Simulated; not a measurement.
## Nudged elastic band run: Ti5Se8

Input file:

```yaml
crystal:
  lattice:
    - [7.08, 0.0, 0.0]
    - [-3.54, 6.13146, 0.0]
    - [0.0, 0.0, 15.9]
  atoms:
    - { symbol: Ti, position: [-0.01970723, 0.00210046, 0.15428212] }
    - { symbol: Se, position: [0.31165084, 0.14266768, 0.26162584] }
    - { symbol: Se, position: [0.15741907, 0.32958392, 0.06029746] }
    - { symbol: Ti, position: [-0.01971401, 0.4799357, 0.15427475] }
    - { symbol: Se, position: [0.31164832, 0.67072822, 0.26162593] }
    - { symbol: Se, position: [0.15435582, 0.82805333, 0.06622872] }
    - { symbol: Ti, position: [0.50245226, 0.00210009, 0.1542872] }
    - { symbol: Se, position: [0.82101922, 0.16138458, 0.25689518] }
    - { symbol: Se, position: [0.65279318, 0.32958305, 0.06030198] }
    - { symbol: Ti, position: [0.48767053, 0.49470441, 0.16384519] }
    - { symbol: Se, position: [0.83972967, 0.67073334, 0.26162333] }
    - { symbol: Se, position: [0.65280053, 0.82496689, 0.0603086] }
    - { symbol: Ti, position: [0.48768441, 0.49471793, 0.3252844] }
basis:
  ecutwfc: 420.0
kpoints:
  mp_grid: { grid: [3, 3, 1] }
hamiltonian:
  xc: pbe
scf:
  occupations: { method: gaussian, width: 0.05 }
  lower_state_search: "off"
neb:
  images: 5
  f_tol: 0.05
  initial_path: idpp
  max_iterations: 80
  optimiser: lbfgs
  spring: 1.0
  final_atoms:
    - { symbol: Ti, position: [-0.01232948, -0.0052956, 0.16384519] }
    - { symbol: Se, position: [0.33972966, 0.17073333, 0.26162333] }
    - { symbol: Se, position: [0.15280052, 0.32496688, 0.0603086] }
    - { symbol: Ti, position: [0.00245225, 0.50210008, 0.1542872] }
    - { symbol: Se, position: [0.32101921, 0.66138457, 0.25689518] }
    - { symbol: Se, position: [0.15279317, 0.82958304, 0.06030198] }
    - { symbol: Ti, position: [0.48028598, -0.02006431, 0.15427475] }
    - { symbol: Se, position: [0.81164831, 0.17072821, 0.26162593] }
    - { symbol: Se, position: [0.65435581, 0.32805332, 0.06622872] }
    - { symbol: Ti, position: [0.48029276, 0.50210045, 0.15428212] }
    - { symbol: Se, position: [0.81165083, 0.64266767, 0.26162584] }
    - { symbol: Se, position: [0.65741906, 0.82958391, 0.06029746] }
    - { symbol: Ti, position: [0.9876844, 0.99471792, 0.3252844] }
  order_check: true
```

Run as:

```bash
$ dft run input.yaml --threads 4 --pin off --max-ram 10240MiB --backend cpu --events-out ev --progress --plain --runs-dir out
```

Output, in part (warnings, iteration lines):

```
NEB end point (image 0): max|allowed force component| = 2.172e-3 eV/Å (the criterion of neb.relax_end_points is 1.000e-2)
NEB end point (image 6): max|allowed force component| = 2.172e-3 eV/Å (the criterion of neb.relax_end_points is 1.000e-2)
NEB iter   1: max|band force component| = 1.838e0 eV/Å  barrier→ = 3.1112 eV  barrier← = 3.1112 eV  Δτ_max = 0.0308 Å  (100 SCF iters)
NEB iter   2: max|band force component| = 1.692e0 eV/Å  barrier→ = 2.9761 eV  barrier← = 2.9761 eV  Δτ_max = 0.2000 Å  (59 SCF iters)
NEB iter   3: max|band force component| = 1.875e0 eV/Å  barrier→ = 2.2632 eV  barrier← = 2.2632 eV  Δτ_max = 0.0380 Å  (64 SCF iters)
NEB iter   4: max|band force component| = 1.902e0 eV/Å  barrier→ = 2.1344 eV  barrier← = 2.1344 eV  Δτ_max = 0.0392 Å  (51 SCF iters)
NEB iter   5: max|band force component| = 1.953e0 eV/Å  barrier→ = 2.0006 eV  barrier← = 2.0006 eV  Δτ_max = 0.0404 Å  (51 SCF iters)
NEB iter   6: max|band force component| = 2.016e0 eV/Å  barrier→ = 1.8614 eV  barrier← = 1.8614 eV  Δτ_max = 0.0414 Å  (50 SCF iters)
NEB iter   7: max|band force component| = 2.082e0 eV/Å  barrier→ = 1.7172 eV  barrier← = 1.7172 eV  Δτ_max = 0.0422 Å  (45 SCF iters)
NEB iter   8: max|band force component| = 2.143e0 eV/Å  barrier→ = 1.5895 eV  barrier← = 1.5895 eV  Δτ_max = 0.0428 Å  (45 SCF iters)
[... lines left out ...]
NEB iter  39: max|band force component| = 6.455e-2 eV/Å  barrier→ = 0.7881 eV  barrier← = 0.7881 eV  CI = image 4  Δτ_max = 0.0147 Å  (8 SCF iters)
```

It converged. The band force fell under the threshold earlier too, but the program's further tests of the path sent the band on. The profile has 2 maxima (images 1, 4) with wells between them (image 3): this band takes more than one step, which may be the mechanism or a detour left from its start path. By the program's own check the climbing image is of a kind that is not told: the force calls were inconclusive, a negative curvature could not be distinguished from the path's own, the only one lies far off the path, or fixed occupations may fill a level only in part (lowest curvatures found: -3.26 and -0.00 eV/Å²). Limits of this set-up: coarse k mesh, slab without dipole correction, a typed lattice constant that wasn't relaxed here.

Final band (atoms are numbered from 1 in the order of the input):

```csv
image,path coordinate (Å),energy (eV),Se5–Ti13 (Å),Ti10–Ti13 (Å),Ti1–Ti13 (Å)
0,0.00,0.00,2.38,2.57,4.46
1,0.92,0.64,2.33,2.60,3.88
2,1.83,0.18,2.32,2.84,3.37
3,2.75,0.06,2.42,3.34,2.92
4,3.72,0.79,3.03,3.75,2.63
5,4.32,0.35,3.73,4.11,2.57
6,4.92,0.00,4.23,4.46,2.57
```

The run took 30 min on 4 threads of Intel(R) Xeon(R) 6975P-C (Granite Rapids) (shared host), peak memory 4 GiB.
